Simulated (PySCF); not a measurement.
Al(Cl)(OH)2(OH2) (AlClH4O3), SMILES O.[OH][Al]([OH])[Cl] (of its parts, which are bonded in the computed structure), neutral, multiplicity 1. Geometry optimised at B3LYP-D3(BJ)/def2-SVP. The structure was generated by enumeration; whether it is a known compound was not checked. One conformer was computed; it need not be the lowest.

All values below come from PySCF 2.14.0 with B3LYP-D3(BJ)/def2-SVP.

Harmonic wavenumbers (cm⁻¹): 82, 128, 145, 212, 220, 244, 283, 366, 438, 489, 598, 646, 648, 718, 776, 909, 1580, 3697, 3786, 3941, 3942. Rotational constants (GHz): 3.646, 2.064, 1.876; symmetry number 1.

### Question
Work out the zero-point energy and the ideal-gas rigid-rotor harmonic-oscillator thermochemistry at 298.15 K and 1 atm.

### Answer
ZPE = ½ Σ hcν = ½ × 23848 cm⁻¹ = 34.09 kcal/mol. H − E(el) = 40.00 kcal/mol. Entropy in cal/(mol K): translation 40.12, rotation 27.52, vibration 21.31, total 88.96. G − E(el) = 13.48 kcal/mol. Cp = 29.99 cal/(mol K). Modes under 150 cm⁻¹ make the vibrational entropy uncertain.
